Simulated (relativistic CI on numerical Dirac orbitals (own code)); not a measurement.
**Sg⁷⁺: sensitivity of the levels to the model**

Base calculation: Dirac-Coulomb-Breit CI, KLI orbitals optimised for each configuration, model QED (radiative potential, 1s self-energy scaled to tabulated hydrogen-like ionisation energies), unscaled Slater integrals.

CI space (outside the closed core [Xe] 4f14 5d10): 5f13.6s2.6p6, 5f14.6s2.6p5, 5f13.6s2.6p5.6d, 5f12.6s2.6p6.6d, 5f12.6s2.6p6.7s, 5f13.6s2.6p5.6f, 5f12.6s2.6p6.5g, 5f13.6s2.6p5.7s, 5f14.6s.6p6, 5f13.6s.6p6.6d, 5f12.6s2.6p6.7p, 5f13.6s2.6p5.6g. Double excitations out of closed p, d and f shells are left out; levels of such configurations are missing from the list, as are those of other unlisted configurations, and high levels can miss mixing partners.

The lowest level and the first level of each name with at least 55 % of one term (blank where a level has no safe partner in the second run):

```tsv
Level	Base (cm⁻¹)	Shift (cm⁻¹)
5f13.6s2.6p6 2F°_7/2	0	0
5f14.6s2.6p5 2P°_3/2	22218	+2981
5f13.6s2.6p6 2F°_5/2	29268	+166
5f14.6s2.6p5 2P°_1/2	251945	+1254
5f13.6s2.6p5.6d 4D_7/2	282077	+2072
5f12.6s2.6p6.6d 4F_9/2	283736	+14585
5f13.6s2.6p5.6d 4I_15/2	308288	+1332
5f12.6s2.6p6.6d 4K_17/2	312182	+18569
5f13.6s2.6p5.6d 4H_13/2	314944	
5f12.6s2.6p6.6d 4I_15/2	323272
```

At this charge configurations can still be misplaced by up to about 7 % of their energy. Levels and lines within the n = 5 or 6 shells can be off by up to 10 % or somewhat more, and those that change n by about 2 %, since core polarisation is missing. Levels that differ in their count of f electrons can be misplaced by several ten thousand cm⁻¹, since the correlation energy of f electrons is missing or only estimated; rates across such gaps can be off by orders of magnitude.

Problem. One thing was changed in a second run, which moved the levels as shown. Which?
A. Breit term removed
B. QED terms removed
C. valence Slater integrals scaled by 0.9
D. configuration mixing switched off
E. one mean potential for all configurations

Solution. E. One mean potential for all configurations. One potential for all configurations removes the relaxation of the orbitals, which moves whole configurations and changes the integrals a little.

LS names give the leading component of a level, which can be under half, so a name can repeat, a term be missing and a line seem to break the LS rules.

Of two timed runs behind this, the shorter took 0.89 s of wall time and the longer 2.6 s, on one thread of AMD EPYC 7R43 (Zen 3). The hosts were shared with other jobs.
